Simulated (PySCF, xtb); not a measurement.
B(H)3(CO) (CH₃BO), SMILES B.[C-]#[O+] (of its parts, which are bonded in the computed structure), neutral, multiplicity 1.

xtb 6.7.1 with GFN2-xTB at its own geometry gives an orbital gap of 3.89 eV and a dipole moment of 0.33 D.

Geometry optimised at PBE-D3(BJ)/def2-TZVP. The isomer is the one that the SMILES or the coordinates give; other isomers of the formula were not compared.

Problem. What does PBE/def2-TZVPD (PySCF) give? (The exact figures need the calculation; the answer reports its results.)

Solution. gap 5.73 eV (levels -8.30 and -2.57 eV), dipole 1.09 D.
